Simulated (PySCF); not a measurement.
## Structure from NMR data

An unknown has the formula C10H14. Its calculated NMR data are:

1H NMR (600 MHz, computed): δ 7.66 (m, 2H), 7.63 (m, 2H), 7.50 (m, 1H), 1.34 (s, 9H).

13C{1H} NMR (computed): δ 156.4 (C), 133.7 (CH, 2C), 131.1 (CH), 130.7 (CH, 2C), 36.5 (C), 33.3 (CH3, 3C).

[PySCF 2.14: shielding tensors at PBE0/pcSseg-1 (GIAO); coordinates at the GFN2-xTB level; one conformer; no solvent model; relativity neglected; fast rotation and ring inversion assumed for equivalent nuclei]

Shifts are taken against calculated references (same method and geometry level): TMS for 1H and 13C.

Problem. Choose the structure that fits.
A. CC#C[C@@H]1CC12CCCC2
B. CC(C)(C)C=C1C=CC=C1
C. CC(C)(C)c1ccccc1
D. C1=CCCC(C2CCC2)=C1

Solution. C. 

- The formula gives 4 degrees of unsaturation (1 ring in the answer).
- 6 carbon signals for 10 carbons: some carbons are equivalent by symmetry or fast rotation.
- Carbon types of the structure: 2 × C, 5 × CH, 3 × CH3, which accounts for all hydrogens.
- δC 156.4: substituted aromatic carbon.
- δC 133.7, 131.1, 130.7: aromatic CH; the aromatic region.
- δC 36.5: quaternary sp3 carbon on an aromatic ring; a saturated carbon with 4 carbon neighbours and no heteroatom attached.
- δC 33.3: methyl carbon; saturated and bonded to C and H only.
- δH 7.66, 7.63, 7.50: hydrogen on an aromatic CH; the ring current deshields protons in the ring plane.

The others: C1=CCCC(C2CCC2)=C1 would give 9 carbon signals, not 6; CC#C[C@@H]1CC12CCCC2 would give 10 carbon signals, not 6; CC(C)(C)C=C1C=CC=C1 would give 8 carbon signals, not 6.

Shifts are as computed. Against solution values, carbons near 30 ppm lie about +3 ppm off and those near 130 ppm about +5 ppm. Of 1211 compounds with measured shifts, 218 miss one by over three times the rms of a fit or turn the order of signals round; such compounds aren't used in these exercises. No couplings were computed; multiplicities are counted from neighbouring protons, with m where these are inequivalent, close in shift, in a saturated or five-membered ring or joined by F or P, and br s for small geminal =CH2 splittings.

Timing: 4 timed runs behind this (PBE0/pcSseg-1 NMR shielding; inputs of 24 atoms) needed 53 s to 1.7 min of wall time each, on one thread of Arm Neoverse V1 or Arm Neoverse V2 (where recorded). Some hosts were shared with other jobs, which can slow a run.
